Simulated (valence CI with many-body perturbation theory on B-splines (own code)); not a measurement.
# Ds6+: key properties

Computed by relativistic CI+MBPT: four valence electrons over a frozen Dirac-Fock core [Rn] 5f14, a basis of 7 s, 7 p, 8 d, 6 f, 4 g, 1 h functions for each j, with the one-electron correlation potential Σ1 (screened to all orders), the two-electron term Σ2, the three-electron term Σ3, Breit, model QED; selected single and double excitations, second order for the rest, scaled by the run's own slope (own B-spline code, finite nucleus).

No measured spectrum was set against this ion. As an estimate, terms of the open shell hold to 2 to 4 % of their energy, and close levels can change places; different configurations can be misplaced against each other by 1,000 to 8,000 cm⁻¹. Only levels of the ground parity were solved; by the run's estimate the other parity begins above the list, which can be wrong where configurations are misplaced. The start configuration was taken from a lighter ion of the sequence.

Levels are named by their leading jj configuration (3d3/2^4 stands for four electrons in 3d with j = 3/2), which in mixed levels can hold well under half, so a name can repeat and another be missing.

Rates and lifetimes use the calculated energies. Strong lines usually hold to 10 to 20 %, long lifetimes can be off by a factor of two.

Question: What is the ground level?

Answer: (6d3/2^4) J=0, composition 55 % 6d4 3P + 34 % 6d4 5D + 9 % 6d4 1S.

Question: How well does LS coupling describe the low levels?

Answer: Among the lowest 20 levels the leading LS term, summed over configurations, holds 50 % on average. For single configurations the figures are 48 % in LS and 82 % in jj coupling. Terms mix most in the J = 4 level at 31574 cm⁻¹, where the leading one holds 31 %.

Question: What is the ionisation energy?

Answer: 83.76 eV.

The run behind this took 2.1 min (wall time) on one thread of Arm Neoverse V1. The host was shared with other jobs.
